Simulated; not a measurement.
Reactions of `CB(F)CCl`.

Isolated molecules relaxed with PBE0-D4/def2-TZVP; ΔE leaves out vibrations. CBS: MP2 limit from def2 TZ/QZ plus the TZ coupled-cluster correction, frozen cores. This one scheme is used for every species, atoms too. DFT in def2-TZVPP. Open shells (•) are unrestricted, without spin–orbit coupling. Spin–orbit coupling would lower the free atoms: a little for B, C, Cl, F. Bonds to Zn are less sure, by a few kJ/mol each and by 10 to 20 or more in all where they break to atoms, as the def2 sets lack core-valence functions. Scalar relativity is left out up to krypton. Each species was taken in one conformer, which may not be the lowest. Close contacts that the SMILES don't draw, and that count in the energies: Cl···B 2.08 Å in `BC(C)(F)Cl`.

```csv
reaction,PBE-D4 (kcal/mol),MP2/CBS(def2) (kcal/mol),ωB97M-V (kcal/mol)
`CB(F)CCl` → `BC(C)(F)Cl`,54.7,61.2,59.0
`CB(F)CCl` → B• + 2 C• + Cl• + F• + 5 H•,956.8,953.1,940.0
`CB(F)CCl` + H₂ → `CBF` + `CCl`,-2.5,-3.0,-3.5
`CB(F)CCl` + `C=S` → `CB(C=S)CCl` + H–F,26.5,26.2,30.8
`CB(F)CCl` + `[ZnH2]` → `F[B]([ZnH])CCl` + CH₄,5.7,6.8,8.0
`CB(F)CCl` → `BCC(F)Cl`,62.0,64.3,62.6
`CB(F)CCl` → `[CH2]B(C)F`• + Cl•,81.7,85.2,79.7
`CB(F)CCl` + ethanol → `CCOB(C)F` + `CCl`,-33.7,-35.6,-35.4
`CB(F)CCl` + H₂ → `CB(C)F` + HCl,-21.2,-21.9,-22.6
`CB(F)CCl` + NH₃ → `CB(N)CCl` + H–F,2.9,1.4,4.2
```

(1) Give the CCSD(T)/CBS values in the same order. (Estimate.)

Largest T1 diagnostic: 0.016, for `C=S`.

## Answers

(1) The program gave: 60.4, 933.3, -3.7, 28.3, 6.7, 63.1, 79.5, -35.5, -22.6, 2.6 kcal/mol.

Wall-clock times of runs on species here (2 to 14 atoms): PBE-D4/def2-TZVPP single point (19 runs), 0.1 to 3.7 s each on 2 to 4 threads, plus one NVIDIA H100 GPU for one of the runs; PBE0-D4/def2-TZVP vibrational analysis (14 runs), 0.15 s to 4.4 min each on 2 to 4 threads. They ran on various AMD EPYC, Arm Neoverse and Intel Xeon processors (where recorded). Some hosts and some GPUs were shared with other jobs. The program was a development build.
